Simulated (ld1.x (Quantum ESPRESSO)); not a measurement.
## What the settings do to the TM potential of polonium

Base potential:

- Element: Po
- Generator: ld1.x (Quantum ESPRESSO) 7.5
- Type: norm-conserving Troullier–Martins (Kleinman–Bylander form)
- Functional: PBE
- Relativity: fully relativistic
- Frozen core: [Xe] 4f14 5d10
- Valence charge: 6
- Reference configuration: 6s2 6p4
- Partial waves: 6s (bound): rc 1.75 bohr; 6p (bound): rc 2.40 bohr; 6d channel at -0.15 Ry: rc 1.90 bohr
- Local potential: the d channel
- Core correction: none

Open shells are filled in proportion to 2j + 1 (rel_dist='average').

Cutoffs, loose and tight: the cutoffs (Ry, on a coarse ladder) from which the occupation-weighted sum of valence levels, in a spherical-Bessel basis at the reference potential, stays within 10 and 1 mRy of its value at 400 Ry. They do not see the model core or the augmentation charge, which bear on the density cutoff. Test errors are all-electron minus pseudo excitation energies from the reference, over the configurations 6s2 6p3; 6s2 6p2; 6s2 6p1; 6s2 6p0; 6s2 6p4.3; 6s1 6p5; 6s0 6p6. A dash means not determined; rows that change the core or the reference have their own tests.

A true bound ghost makes a file unfit for plane-wave use even where its test errors are small: the radial tests pick states by their node count and pass the ghost by.

```tsv
change	outcome	cutoff, loose	cutoff, tight	bound ghosts	largest test error (meV)
base	generated	30 Ry	50 Ry	s, p1/2, p3/2	-46
core correction a·sin(br)/r model core inside 0.88 bohr	generated	30 Ry	50 Ry	s, p1/2, p3/2	-478
core correction a·sin(br)/r model core inside 1.12 bohr	generated	30 Ry	50 Ry	s, p1/2, p3/2	-478
core correction a·sin(br)/r model core inside 1.30 bohr	generated	30 Ry	50 Ry	s, p1/2, p3/2	-478
core correction a·sin(br)/r model core inside 1.60 bohr	generated	30 Ry	50 Ry	s, p1/2, p3/2	-480
core correction a·sin(br)/r model core inside 1.80 bohr	generated	30 Ry	50 Ry	s, p1/2, p3/2	-490
core correction a·sin(br)/r model core inside 2.06 bohr	generated	30 Ry	50 Ry	s, p1/2, p3/2	-514
```

Time and hardware: 7 timed runs behind this took 2 to 3 s of wall time each (median 2 s), on one thread (processor not recorded).
